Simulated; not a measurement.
Born–Oppenheimer molecular dynamics of BrClH$_{4}$Sn (7 atoms, charge 0, multiplicity 1). It starts at the highest image of a converged band, a first-order saddle point between two minima.

Method: RKS PBE0/def2-SVP.

| Quantity | Value |
| --- | --- |
| ensemble | NVE (velocity Verlet) |
| time step | 0.5 fs |
| steps asked | 200 |
| starting velocities drawn for | 100 K |
| seed | 11961 |

Frames 0.5 fs apart, positions in Å, forces in eV/Å.

Velocities at 0 fs (Å/ps):

```
Sn -0.67 0.34 0.27
Cl 1.55 -0.49 0.68
H 5.36 -14.03 -2.26
H 8.62 -8.04 -11.94
H 16.05 -4.33 1.77
Br 0.01 -0.14 -0.53
H -6.46 14.01 -0.42
```

```xyz
7
Properties=species:S:1:pos:R:3:forces:R:3 time_fs=0 energy_less_start_eV=0.000 T=100
Sn -0.218 0.000 -0.139 0.04 0.00 0.00
Cl 0.031 0.000 2.577 -0.03 0.00 -0.02
H 1.495 0.000 0.019 -0.02 0.00 -0.01
H -0.697 1.474 -0.851 0.01 -0.01 0.01
H -0.697 -1.474 -0.851 0.01 0.01 0.01
Br -2.775 0.000 1.144 -0.02 0.00 0.01
H -1.419 0.000 2.298 0.02 0.00 0.02
7
Properties=species:S:1:pos:R:3:forces:R:3 time_fs=0.5 energy_less_start_eV=0.000 T=99
Sn -0.219 0.000 -0.139 0.11 -0.04 0.02
Cl 0.032 0.000 2.578 -0.06 0.01 -0.04
H 1.498 -0.007 0.018 -0.05 0.01 -0.01
H -0.693 1.470 -0.857 -0.01 0.02 0.00
H -0.689 -1.477 -0.850 -0.01 0.00 0.00
Br -2.775 0.000 1.143 -0.02 0.01 0.01
H -1.422 0.007 2.298 0.04 -0.01 0.01
7
Properties=species:S:1:pos:R:3:forces:R:3 time_fs=1 energy_less_start_eV=0.002 T=98
Sn -0.219 0.000 -0.139 0.18 -0.08 0.04
Cl 0.032 -0.001 2.578 -0.09 0.02 -0.06
H 1.500 -0.014 0.017 -0.08 0.03 -0.01
H -0.689 1.466 -0.863 -0.02 0.05 0.00
H -0.681 -1.479 -0.849 -0.03 -0.01 0.00
Br -2.775 0.000 1.143 -0.01 0.01 0.02
H -1.425 0.014 2.298 0.06 -0.02 0.01
7
Properties=species:S:1:pos:R:3:forces:R:3 time_fs=1.5 energy_less_start_eV=0.003 T=95
Sn -0.220 0.001 -0.139 0.25 -0.13 0.06
Cl 0.033 -0.001 2.578 -0.12 0.03 -0.07
H 1.502 -0.021 0.016 -0.11 0.04 -0.01
H -0.684 1.463 -0.868 -0.04 0.08 -0.01
H -0.673 -1.481 -0.848 -0.05 -0.01 0.00
Br -2.775 0.000 1.143 0.00 0.02 0.02
H -1.428 0.021 2.298 0.08 -0.03 0.01
7
Properties=species:S:1:pos:R:3:forces:R:3 time_fs=2 energy_less_start_eV=0.005 T=92
Sn -0.220 0.001 -0.139 0.31 -0.17 0.07
Cl 0.034 -0.001 2.579 -0.15 0.04 -0.08
H 1.504 -0.028 0.014 -0.14 0.05 -0.01
H -0.680 1.459 -0.874 -0.05 0.10 -0.01
H -0.665 -1.483 -0.847 -0.07 -0.02 0.00
Br -2.775 0.000 1.143 0.00 0.03 0.02
H -1.431 0.028 2.298 0.10 -0.04 0.01
7
Properties=species:S:1:pos:R:3:forces:R:3 time_fs=2.5 energy_less_start_eV=0.008 T=87
Sn -0.220 0.001 -0.138 0.36 -0.20 0.08
Cl 0.035 -0.001 2.579 -0.18 0.05 -0.10
H 1.506 -0.034 0.013 -0.16 0.07 0.00
H -0.676 1.456 -0.880 -0.06 0.13 -0.01
H -0.658 -1.485 -0.846 -0.09 -0.02 0.00
Br -2.775 0.000 1.142 0.01 0.04 0.02
H -1.433 0.035 2.298 0.12 -0.06 0.01
7
Properties=species:S:1:pos:R:3:forces:R:3 time_fs=3 energy_less_start_eV=0.011 T=83
Sn -0.220 0.001 -0.138 0.41 -0.24 0.09
Cl 0.035 -0.001 2.579 -0.20 0.06 -0.11
H 1.508 -0.041 0.012 -0.18 0.08 0.00
H -0.672 1.452 -0.886 -0.07 0.14 -0.01
H -0.650 -1.488 -0.845 -0.11 -0.03 0.00
Br -2.775 0.000 1.142 0.02 0.04 0.03
H -1.436 0.041 2.297 0.14 -0.07 0.01
7
Properties=species:S:1:pos:R:3:forces:R:3 time_fs=3.5 energy_less_start_eV=0.014 T=78
Sn -0.221 0.001 -0.138 0.44 -0.27 0.10
Cl 0.036 -0.002 2.579 -0.23 0.07 -0.12
H 1.508 -0.047 0.011 -0.19 0.10 0.00
H -0.668 1.450 -0.893 -0.08 0.15 -0.01
H -0.643 -1.490 -0.844 -0.13 -0.03 0.00
Br -2.775 -0.001 1.142 0.02 0.05 0.03
H -1.438 0.048 2.297 0.15 -0.08 0.01
7
Properties=species:S:1:pos:R:3:forces:R:3 time_fs=4 energy_less_start_eV=0.018 T=73
Sn -0.221 0.001 -0.138 0.47 -0.30 0.10
Cl 0.037 -0.002 2.580 -0.25 0.08 -0.13
H 1.509 -0.053 0.009 -0.20 0.11 0.01
H -0.665 1.447 -0.899 -0.09 0.16 -0.01
H -0.636 -1.492 -0.843 -0.14 -0.02 0.00
Br -2.775 -0.001 1.141 0.03 0.06 0.03
H -1.439 0.054 2.297 0.17 -0.09 0.01
7
Properties=species:S:1:pos:R:3:forces:R:3 time_fs=4.5 energy_less_start_eV=0.021 T=67
Sn -0.221 0.002 -0.138 0.49 -0.32 0.09
Cl 0.037 -0.002 2.580 -0.27 0.09 -0.13
H 1.509 -0.059 0.008 -0.20 0.12 0.01
H -0.661 1.445 -0.905 -0.09 0.16 0.00
H -0.630 -1.495 -0.842 -0.16 -0.02 0.00
Br -2.775 -0.001 1.141 0.04 0.07 0.03
H -1.440 0.060 2.297 0.18 -0.10 0.00
7
Properties=species:S:1:pos:R:3:forces:R:3 time_fs=5 energy_less_start_eV=0.024 T=62
Sn -0.222 0.002 -0.138 0.50 -0.34 0.08
Cl 0.038 -0.002 2.580 -0.28 0.10 -0.14
H 1.508 -0.065 0.007 -0.19 0.13 0.02
H -0.658 1.444 -0.911 -0.09 0.16 0.00
H -0.624 -1.498 -0.842 -0.17 -0.02 0.00
Br -2.775 -0.001 1.141 0.05 0.07 0.03
H -1.441 0.066 2.297 0.19 -0.11 0.00
7
Properties=species:S:1:pos:R:3:forces:R:3 time_fs=5.5 energy_less_start_eV=0.028 T=57
Sn -0.222 0.002 -0.138 0.50 -0.35 0.07
Cl 0.039 -0.003 2.581 -0.30 0.11 -0.14
H 1.508 -0.070 0.006 -0.18 0.14 0.03
H -0.655 1.442 -0.917 -0.09 0.15 0.02
H -0.618 -1.500 -0.841 -0.18 -0.01 0.00
Br -2.775 -0.001 1.141 0.05 0.08 0.03
H -1.441 0.071 2.297 0.20 -0.12 0.01
```

Of the whole run (100 fs, mean temperature of the second half 551 K): The conserved energy stayed within 0.028 meV per atom of its start (net change 0.015 meV per atom), so the integration is sound. The kinetic energy rose, since the run started high on the potential surface and went downhill. It ends in pieces (BrH3Sn + ClH), so much of that is their flight and rotation, not heat. A run of 0.1 ps of so small a system gives no equilibrium averages. The orbitals stay closed-shell, which can raise the energy where a bond breaks towards radicals; this wasn't checked here.

The run took 9.2 min on 2 threads of Arm Neoverse V1, on a shared host, peak memory 0.23 GiB.
